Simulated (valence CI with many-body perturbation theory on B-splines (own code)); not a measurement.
The numbers below are computed, except where a source is named.
# Hyperfine factors and g values of Cf⁶⁷⁺

Level of theory: valence CI with perturbative core correlation (CI+MBPT): three valence electrons over a frozen Dirac-Fock core [Ar] 3d10, a basis of 11 s, 11 p, 10 d, 8 f, 5 g, 2 h functions for each j, with the one-electron correlation potential Σ1 (screened to all orders), the two-electron term Σ2, the three-electron term Σ3, Breit, model QED; selected single and double excitations, second order for the rest, scaled by the run's own slope (own B-spline code, finite nucleus).

The last digits are not significant, and no measured levels were compared; by estimate large intervals hold to a few tenths of a per cent, small ones and those within an open d or f shell to about a per cent.

A/g_I is the dipole constant over the nuclear g factor μ/I (μ in nuclear magnetons, uniformly magnetised nucleus), B/Q the quadrupole constant per barn. Both hold the static response of the core; the bare values leave it out. Large factors of s and p1/2 electrons are usually good to 5 to 10 %; those of open d and f shells near neutrality can be off by tens of per cent, and small factors of p3/2, d and f electrons come from cancelling terms and can be off by a factor of two or in sign, in half-filled shells by more. B is blank for J = 1/2, where it vanishes, and for nearly pure S terms. Energies count from the lowest level.

Levels are named by their leading jj configuration (3d3/2^4 stands for four electrons in 3d with j = 3/2), which in mixed levels can hold well under half, so a name can repeat and another be missing. Letters in brackets count levels of one name in rising energy.

```tsv
Level	E (× 10³ cm⁻¹)	g	A/g_I (MHz)	A/g_I bare	B/Q (MHz/b)	B/Q bare
(4s^2 4p1/2) J=1/2	0.00	0.651	3020000	2950000		
(4s 4p1/2^2) J=1/2	1343.3	2.056	8180000	7970000		
(4s^2 4p3/2) J=3/2	3608.4	1.323	184000	177000	404000	395000
(4s 4p1/2 4p3/2) J=3/2 [a]	4777.0	1.624	1660000	1610000	330000	322000
(4s 4p1/2 4p3/2) J=5/2	4884.1	1.331	2340000	2280000	352000	344000
(4s 4p1/2 4p3/2) J=3/2 [b]	5022.1	1.008	179000	173000	199000	194000
(4s 4p1/2 4p3/2) J=1/2	5043.6	1.292	-3400000	-3320000		
(4s^2 4d3/2) J=3/2	5639.8	0.800	68900	70000	75900	75300
(4s^2 4d5/2) J=5/2	6336.8	1.193	54200	54500	74300	73200
(4p1/2^2 4p3/2) J=3/2	6356.6	1.311	208000	201000	381000	372000
(4s 4p1/2 4d3/2) J=3/2 [a]	6705.4	0.511	-678000	-658000	74800	73900
(4s 4p1/2 4d3/2) J=5/2	6807.7	1.015	2280000	2220000	48400	48500
(4s 4p1/2 4d3/2) J=1/2	6964.2	0.419	-3570000	-3480000		
(4s 4p1/2 4d3/2) J=3/2 [b]	6995.0	1.247	2220000	2170000	50200	49500
(4s 4p1/2 4d5/2) J=5/2 [a]	7520.5	1.357	749000	732000	72600	71400
(4s 4p1/2 4d5/2) J=7/2	7603.0	1.233	1610000	1570000	33900	33700
(4s 4p1/2 4d5/2) J=5/2 [b]	7673.7	1.032	-18800	-15800	77700	76400
(4s 4p1/2 4d5/2) J=3/2	7692.7	1.115	-2100000	-2050000	37300	36800
(4p1/2^2 4d3/2) J=3/2	8245.4	0.782	93000	91200	74800	74200
(4s^2 4f5/2) J=5/2	8396.4	0.849	14100	16200	25300	23000
(4s 4p3/2^2) J=5/2	8443.5	1.444	1790000	1740000	57200	55900
(4s^2 4f7/2) J=7/2	8625.9	1.136	27400	28300	25800	22000
(4s 4p3/2^2) J=1/2	8646.6	1.953	8220000	8010000		
(4s 4p3/2^2) J=3/2	8683.3	1.192	-1420000	-1380000	-45300	-44400
(4p1/2^2 4d5/2) J=5/2	9043.4	1.188	1670	5420	62000	61100
(4s 4p1/2 4f5/2) J=5/2 [a]	9569.6	0.702	-477000	-463000	22300	20000
(4s 4p1/2 4f5/2) J=7/2	9655.3	0.994	1580000	1540000	-9810	-11300
(4s 4p1/2 4f5/2) J=5/2 [b]	9710.0	1.060	1100000	1070000	45200	42800
(4s 4p1/2 4f5/2) J=3/2	9715.9	0.646	-2200000	-2140000	544	-444
(4s 4p1/2 4f7/2) J=7/2 [a]	9817.5	1.220	369000	361000	18300	14700
(4s 4p1/2 4f7/2) J=9/2	9905.5	1.181	1250000	1220000	-21300	-24000
(4p1/2 4p3/2^2) J=3/2	9913.1	1.446	-357000	-349000	15400	15000
(4p1/2 4p3/2^2) J=5/2	9928.0	1.181	792000	770000	13700	13500
(4s 4p1/2 4f7/2) J=7/2 [b]	9934.8	1.054	42800	43900	51900	48000
(4s 4p1/2 4f7/2) J=5/2	9953.0	1.063	-1500000	-1460000	-125	-2480
(4p1/2 4p3/2^2) J=1/2	10026	0.656	3040000	2960000		
(4s 4p3/2 4d3/2) J=3/2 [a]	10416	1.278	889000	865000	-2230	-2860
(4s 4p3/2 4d3/2) J=1/2 [a]	10419	2.222	3880000	3770000		
(4s 4p3/2 4d3/2) J=5/2 [a]	10423	1.227	1140000	1110000	161000	157000
(4s 4p3/2 4d3/2) J=7/2	10470	1.217	1280000	1250000	453000	443000
```

Run time: the calculation behind this took 88 s of wall time on one thread of Arm Neoverse V2. The host was shared with other jobs.
